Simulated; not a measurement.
Results of a calculation; reference values are marked as such.
Sg, 106 electrons, occupied as [Rn] 5f14 6d4 7s2.

Level of theory: Dirac Kohn-Sham, Slater X-alpha with alpha = 0.934, spin-unpolarised, spherical densities, point nucleus; open shells fill j = l - 1/2 first (a radial shooting solver on a logarithmic mesh with Libxc functionals).

Energy parts (hartree):
total: -41037.6322
kinetic: 56132.9205
electron-nucleus: -111273.6748
Hartree: 14946.9966
exchange: -843.8744

Orbitals (lengths in bohr, moments of r in powers of bohr; r(90%) holds 90 % of the orbital's charge):
| orbital | occ. | eigenvalue (hartree) | r(90%) | <r^2> | <r> |
|---|---|---|---|---|---|
| 1s1/2 | 2 | -6114.701 | 0.0204 | 0.0001684 | 0.01080 |
| 2s1/2 | 2 | -1212.975 | 0.0714 | 0.002418 | 0.04443 |
| 2p1/2 | 2 | -1174.722 | 0.0608 | 0.001602 | 0.03509 |
| 2p3/2 | 4 | -878.8221 | 0.0773 | 0.002752 | 0.04747 |
| 3s1/2 | 2 | -320.3983 | 0.174 | 0.01583 | 0.1169 |
| 3p1/2 | 2 | -303.0767 | 0.166 | 0.01399 | 0.1088 |
| 3p3/2 | 4 | -232.2555 | 0.196 | 0.01996 | 0.1309 |
| 3d3/2 | 4 | -206.7218 | 0.174 | 0.01468 | 0.1118 |
| 3d5/2 | 6 | -193.8247 | 0.182 | 0.01622 | 0.1180 |
| 4s1/2 | 2 | -88.75126 | 0.360 | 0.07145 | 0.2512 |
| 4p1/2 | 2 | -80.63438 | 0.359 | 0.06999 | 0.2475 |
| 4p3/2 | 4 | -60.83026 | 0.416 | 0.09457 | 0.2885 |
| 4d3/2 | 4 | -48.57632 | 0.414 | 0.09057 | 0.2804 |
| 4d5/2 | 6 | -45.19992 | 0.430 | 0.09775 | 0.2917 |
| 4f5/2 | 6 | -29.02549 | 0.415 | 0.08536 | 0.2716 |
| 4f7/2 | 8 | -28.04974 | 0.422 | 0.08857 | 0.2769 |
| 5s1/2 | 2 | -21.65966 | 0.708 | 0.2826 | 0.5024 |
| 5p1/2 | 2 | -18.18603 | 0.730 | 0.2973 | 0.5142 |
| 5p3/2 | 4 | -12.75248 | 0.848 | 0.4013 | 0.5978 |
| 5d3/2 | 4 | -7.79993 | 0.927 | 0.4663 | 0.6410 |
| 5d5/2 | 6 | -7.00864 | 0.966 | 0.5059 | 0.6678 |
| 6s1/2 | 2 | -3.46020 | 1.51 | 1.276 | 1.069 |
| 6p1/2 | 2 | -2.32945 | 1.67 | 1.526 | 1.166 |
| 6p3/2 | 4 | -1.36585 | 2.06 | 2.285 | 1.425 |
| 5f5/2 | 6 | -1.33205 | 1.28 | 0.8212 | 0.8334 |
| 5f7/2 | 8 | -1.18842 | 1.32 | 0.8683 | 0.8561 |
| 7s1/2 | 2 | -0.27829 | 4.25 | 9.506 | 2.898 |
| 6d3/2 | 4 | -0.20865 | 3.32 | 5.375 | 2.129 |
| 6d5/2 | 0 | -0.15176 | 3.67 | 6.497 | 2.330 |

The highest occupied level is 6d3/2 at -5.678 eV. For comparison, the ionisation energy in NIST's Atomic Spectra Database is 7.8 eV (semi-empirical). In exact Kohn-Sham theory the highest level is minus the ionisation energy, but local and semilocal functionals leave it too shallow, through self-interaction and a potential that decays too fast; potentials with the right tail come closer.

Beside tabulated values, note that spin-unpolarised runs miss the spin-polarisation part of the exchange energy of open shells.

Timing: the run behind this took 0.31 s of wall time on one thread (processor not recorded).
